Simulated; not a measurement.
Fr LXXII, 16 electrons, occupied as [Ne] 3s2 3p4 (the NIST ground configuration).

Method: scalar-relativistic Kohn-Sham, PBEsol, spin-polarised, spherical densities, finite nucleus; open shells are filled with parallel spins first (spin-orbit coupling, left out, can overturn this in heavy ions); Fermi nuclear charge, rms radius 5.6951 fm; computed with a radial shooting solver on a logarithmic mesh with Libxc functionals.

Energy parts (eV):
part                       energy
total                  -490786.73
kinetic                 585844.50
electron-nucleus      -1114075.95
Hartree                  42872.34
exchange-correlation     -5427.62

Orbitals (lengths in bohr, moments of r in powers of bohr; <r^-3> diverges for s and p1/2; r(max) is where P^2 peaks; r(90%) holds 90 % of the orbital's charge):
orbital  occ.  eigenvalue (eV)    r(max)  <1/r>  r(90%)  <r^-3>
1s up       1        -107493.1  0.008957  111.3  0.0273       -
1s down     1        -107483.6  0.008957  111.3  0.0273       -
2s up       1        -24528.55   0.05231  26.46  0.0959       -
2s down     1        -24521.62   0.05232  26.46  0.0959       -
2p up       3        -21702.34   0.04399  22.71  0.0921   38370
2p down     3        -21692.83   0.04400  22.71  0.0921   38360
3s up       1        -9782.974    0.1422  10.52   0.219       -
3s down     1        -9757.295    0.1423  10.52   0.219       -
3p up       3        -8964.187    0.1418  9.457   0.223   10820
3p down     1        -8938.605    0.1418  9.452   0.223   10810

The highest occupied level is 3p down at -8938.6 eV. The spin density at the nucleus is -141.6 e/bohr^3 (1s -245.2, 2s 21.4, 3s 82.3). Spin moment in Bohr magnetons: 2.

Cost: the calculation behind this took 0.11 s (wall time) on one thread (processor not recorded).
